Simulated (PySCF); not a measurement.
Input for PySCF:
```python
from pyscf import gto, scf, dft, tdscf

mol = gto.M(
    atom='''
Ge   -0.372202   -0.180487    0.531645
Cl    0.883251    1.189689   -0.583687
N    -0.345184   -1.509145   -0.701633
H     0.137652   -1.496642   -1.588644
H    -0.826158   -2.388478   -0.589900
''',
    basis='6-31g',
    charge=0,
    spin=0,
    verbose=3,
)

mf = dft.RKS(mol)
mf.xc = 'wb97x'
mf.kernel()
td = mf.TDDFT()
td.nstates = 5
td.kernel()
td.analyze()
```

Question: What does this run give for the nuclear repulsion energy, lowest excitation energy found, number of basis functions, excitation energies found, HOMO-LUMO gap?

Answer: 
```
Item                                                     Result
------------------------------  -------------------------------
nuclear repulsion energy                            245.7604 Eh
lowest excitation energy found                          4.73 eV
number of basis functions                                    53
excitation energies found       4.73, 5.89, 6.29, 6.90, 7.17 eV
HOMO-LUMO gap                                           9.88 eV
```

Question: Roughly what does it cost on one core?

Answer: about 100 core-seconds (a rough figure).
